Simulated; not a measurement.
Isolated molecules relaxed with PBE0-D4/def2-TZVP; ΔE leaves out vibrations. CCSD(T)/CBS is the MP2 limit (def2-TZVPP, def2-QZVPP) plus CCSD(T) − MP2 in def2-TZVPP, frozen cores. This one scheme is used for every species. Functionals use def2-TZVPP. One conformer a species, not always the lowest.

`BN(C)[SiH2]Cl` + `SS` → `SS[SiH2]Cl` + `BNC`  (ligand exchange at the Si–N bond)

`BN(C)[SiH2]Cl`:

Cartesian coordinates in Å:
```
B 1.509 0.387 0.569
N 0.210 0.157 0.101
C -0.609 1.224 -0.466
Si -0.495 -1.428 0.168
Cl -0.866 -2.112 -1.736
H 1.958 1.498 0.529
H 2.142 -0.530 1.006
H -0.076 2.171 -0.392
H -1.560 1.315 0.068
H -0.831 1.029 -1.519
H -1.816 -1.354 0.835
H 0.434 -2.357 0.835
```

`SS`:

Cartesian coordinates in Å:
```
S 0.534 -0.731 0.668
S 0.123 0.219 -1.097
H 0.565 0.346 1.475
H -1.222 0.166 -1.046
```

`SS[SiH2]Cl`:

Z-matrix (Å, degrees):
```
Si
S 1 2.128
Cl 1 2.052 2 111.5
H 1 1.477 2 110.4 3 -119.3
H 1 1.481 2 106.4 3 117.8
S 2 2.065 1 97.5 3 67.6
H 6 1.346 2 97.6 1 -86.0
```

`BNC`:

Z-matrix (Å, degrees):
```
C
N 1 1.444
H 1 1.090 2 109.0
H 1 1.094 2 111.6 3 119.5
H 1 1.094 2 111.6 3 -119.5
B 2 1.383 1 126.9 3 0.1
H 2 1.008 1 113.9 3 -179.9
H 6 1.197 2 118.8 1 180.0
H 6 1.199 2 118.9 1 -0.0
```

| level | ΔE (kcal/mol) |
| --- | --- |
| r2SCAN-D4 | -4.7 |
| PBE | -6.5 |
| revPBE | -6.9 |
| RPA@PBE/def2-TZVPP | -1.5 |
| HF/def2-SVP | -2.3 |
| MP2/def2-TZVPP | -2.9 |
| SCS-MP2/def2-TZVPP | -2.2 |
| CCSD(T)/def2-TZVPP | -2.4 |

Problem. What does CCSD(T)/CBS give? (An estimate is asked.)

Solution. Computed: -3.3 kcal/mol. The listed levels differ from it by -1.4, -3.2, -3.6, 1.8, 1.0, 0.4, 1.1, 0.9 kcal/mol.

Largest T1 diagnostic among the species: 0.012.

Leaving LDA and LC-ωPBE aside and taking each functional with its dispersion term where it has one, the values, not all of them listed here, spread over 3.6 kcal/mol, from PBE-D4 to CAM-B3LYP-D4. LDA lies +1.1 kcal/mol from PBE without D4. From BLYP to BHLYP (50 % exact exchange), in def2-TZVPP and without D4, ΔE moves by +2.1 kcal/mol.

CCSD(T)/CBS has its own doubt, a few kJ/mol and more with outer-core shells, so smaller differences from it don't rank the levels.

Wall times of runs on species here (4 to 12 atoms): CCSD(T)/def2-SVP single point (4 runs), 0.2 to 4.8 s each; LC-wPBE/def2-TZVPP single point (4 runs), 0.75 to 3.2 s each; CAM-B3LYP-D4/def2-TZVPP single point (4 runs), 0.75 to 4.4 s each; PBE0-D4/def2-TZVP relaxation (4 runs), 4.2 to 40 s each; CCSD(T)/def2-TZVPP single point (4 runs), 2.1 s to 2 min each; PBE0-D4/def2-TZVP vibrational analysis (4 runs), 11 s to 3.1 min each. They ran on 2 to 4 threads of various Arm Neoverse and Intel Xeon processors. The hosts were shared, so the times are rough. The program was a development build.
